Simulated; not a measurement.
Start from `FC(=C=S)[O][GeH3]` and change one atom or group to get `FC=C=S`.

PBE0-D4/def2-TZVP geometries, multiplicity 1. Each molecule was computed in one conformer, which needn't be the lowest.

Scalar relativity is left out up to krypton.

```csv
property,`FC(=C=S)[O][GeH3]`
LUMO energy (PBE/def2-TZVPP) / eV,-3.58
HOMO energy (PBE/def2-TZVPP) / eV,-4.76
HOMO–LUMO gap (PBE/def2-TZVPP) / eV,1.18
HOMO energy (PBE0/def2-TZVPP) / eV,-5.87
zero-point energy (PBE0-D4/def2-TZVP) / kJ/mol,109.9
HOMO energy (B3LYP/def2-TZVPP) / eV,-5.68
```

Q: What does the change do to each property? (Estimate.)

A: the program gave:
```tsv
property	`FC=C=S`	shift
LUMO energy (PBE/def2-TZVPP) / eV	-3.92	-0.34
HOMO energy (PBE/def2-TZVPP) / eV	-5.42	-0.66
HOMO–LUMO gap (PBE/def2-TZVPP) / eV	1.51	0.33
HOMO energy (PBE0/def2-TZVPP) / eV	-6.57	-0.70
zero-point energy (PBE0-D4/def2-TZVP) / kJ/mol	61.6	-48.3
HOMO energy (B3LYP/def2-TZVPP) / eV	-6.37	-0.69
```

With PBE0 the HOMO falls by 0.70 eV and the LUMO falls by 0.34 eV, so the gap widens by about 0.36 eV. PBE moves the HOMO by -0.66 eV and ωB97M-V by -0.72 eV. The zero-point energy changes by -48.3 kJ/mol with -12 modes.

B3LYP here is the variant with VWN-RPA as its local correlation; programs differ in this.

Wall-clock times of runs on species here (5 to 9 atoms): PBE0-D4/def2-TZVPP single point (2 runs), 1.3 to 3.7 s each; PBE0-D4/def2-TZVP relaxation (2 runs), 16 s to 5.3 min each. They ran on 2 to 4 threads of AMD EPYC 7B13 or Arm Neoverse V2. The hosts were shared, so the times are rough. The program was a development build.
